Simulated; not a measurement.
**Question.** Predict a relaxed structure of AlH2(CF3) (CH₂AlF₃), charge 0, singlet, at PBE-D4/def2-SVP.

**Answer.** 
```xyz
7

Al   -0.270    0.338    1.087
H     0.795    0.032    2.232
H    -1.617    1.163    1.297
C     0.170   -0.291   -0.790
F     0.894   -1.446   -0.841
F     0.942    0.679   -1.390
F    -0.913   -0.475   -1.596
```
 This is one stationary point.

Timing: the PBE-D4/def2-SVP relaxation behind this (7 atoms in its input) needed 13 s of wall time on 4 threads of Intel Xeon Platinum 8259CL. The host was shared, so the time is rough. The program was a development build.
